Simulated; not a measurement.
Start from `CN1C[SiH]1O` and change one atom or group to get `CN1C[SiH]1F`.

PBE0-D4/def2-TZVP geometries, multiplicity 1. Each molecule was computed in one conformer, which needn't be the lowest.

| property | `CN1C[SiH]1O` |
| --- | --- |
| size of the dipole moment (PBE/def2-TZVPP) / D | 0.97 |
| size of the dipole moment (B3LYP/def2-TZVPP) / D | 0.89 |
| HOMO energy (PBE0/def2-TZVPP) / eV | -6.45 |
| LUMO energy (ωB97M-V/def2-TZVPP) / eV | 2.26 |
| ideal-gas entropy at 298 K and 1 bar (rigid rotor, harmonic PBE0-D4/def2-TZVP) / J/(mol·K) | 333 |
| zero-point energy (PBE0-D4/def2-TZVP) / kJ/mol | 245.2 |

Q: What does the change do to each property? (Best estimate.)

A: Computed: 
```csv
property,`CN1C[SiH]1F`,shift
size of the dipole moment (PBE/def2-TZVPP) / D,1.53,0.56
size of the dipole moment (B3LYP/def2-TZVPP) / D,1.55,0.66
HOMO energy (PBE0/def2-TZVPP) / eV,-6.70,-0.25
LUMO energy (ωB97M-V/def2-TZVPP) / eV,2.16,-0.10
"ideal-gas entropy at 298 K and 1 bar (rigid rotor, harmonic PBE0-D4/def2-TZVP) / J/(mol·K)",334,1
zero-point energy (PBE0-D4/def2-TZVP) / kJ/mol,215.0,-30.2
```

With PBE0 the HOMO falls by 0.25 eV and the LUMO falls by 0.19 eV, so the gap widens by about 0.06 eV. PBE moves the HOMO by -0.23 eV and ωB97M-V by -0.26 eV. The zero-point energy changes by -30.2 kJ/mol with -3 modes. Dipoles are sizes alone; their direction can turn. Modes under 60 cm⁻¹, often nearly free rotors, make the harmonic entropy too high.

Positive LUMOs are unbound, so they and the gaps depend on the basis.

B3LYP here is the variant with VWN-RPA as its local correlation; programs differ in this.

Wall-clock times of runs on species here (11 to 12 atoms): PBE0-D4/def2-TZVPP single point (2 runs), 1.6 to 2.7 s each; B97M-V/def2-TZVPP single point (2 runs), 3.3 to 8 s each; wB97M-V/def2-TZVPP single point (2 runs), 4.9 to 10 s each; PBE0-D4/def2-TZVP relaxation (2 runs), 19 to 24 s each; PBE0-D4/def2-TZVP vibrational analysis (2 runs), 85 s to 2.1 min each. They ran on 4 threads of Arm Neoverse V2 or Intel Xeon 6985P-C. The hosts were shared, so the times are rough. The program was a development build.
